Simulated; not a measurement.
Reactions of CH9FN2Si2 (`C[SiH](N)[SiH](N)F`).

Gas-phase electronic energies from the program, PBE0-D4/def2-TZVP geometries. CCSD(T)/CBS adds triple-zeta CCSD(T) − MP2 to the extrapolated MP2 energy (def2 sets, frozen cores). This one scheme is used for every species. Each species was taken in one conformer, which may not be the lowest.

Q: Order these by ΔE at CCSD(T)/CBS, lowest first. (Estimate.)
A. `C[Si@H](N)[Si@@H](N)F` + `CBO` → `CBO[SiH](N)F` + `C[SiH2]N`
B. `C[Si@H](N)[Si@@H](N)F` → `N[SiH](N)F` + `C[SiH]`
C. `C[Si@H](N)[Si@@H](N)F` + H–F → `N[SiH](F)F` + `C[SiH2]N`
D. `C[Si@H](N)[Si@@H](N)F` + `[AlH2][Cl]` → `C[SiH](N)[AlH][Cl]` + `N[SiH2]F`
E. `C[Si@H](N)[Si@@H](N)F` + silanol → `C[SiH](N)O[SiH3]` + `N[SiH2]F`
F. `C[Si@H](N)[Si@@H](N)F` + H₂S → `C[SiH](N)S` + `N[SiH2]F`
G. `C[Si@H](N)[Si@@H](N)F` + H₂ → `C[SiH](N)[SiH2]N` + H–F

A: C (-1.75 eV), E (-1.55 eV), A (-1.28 eV), F (-0.88 eV), D (-0.10 eV), G (+1.37 eV), B (+2.01 eV).

Largest T1 diagnostic: 0.012, for `C[SiH]`.

Wall-clock times of runs on species here: PBE0-D4/def2-TZVP vibrational analysis (11 runs), 0.15 s to 1.8 min each. They ran on 2 to 4 threads of AMD EPYC 7R13 or Arm Neoverse V1 (where recorded). Some shared hosts; development build.
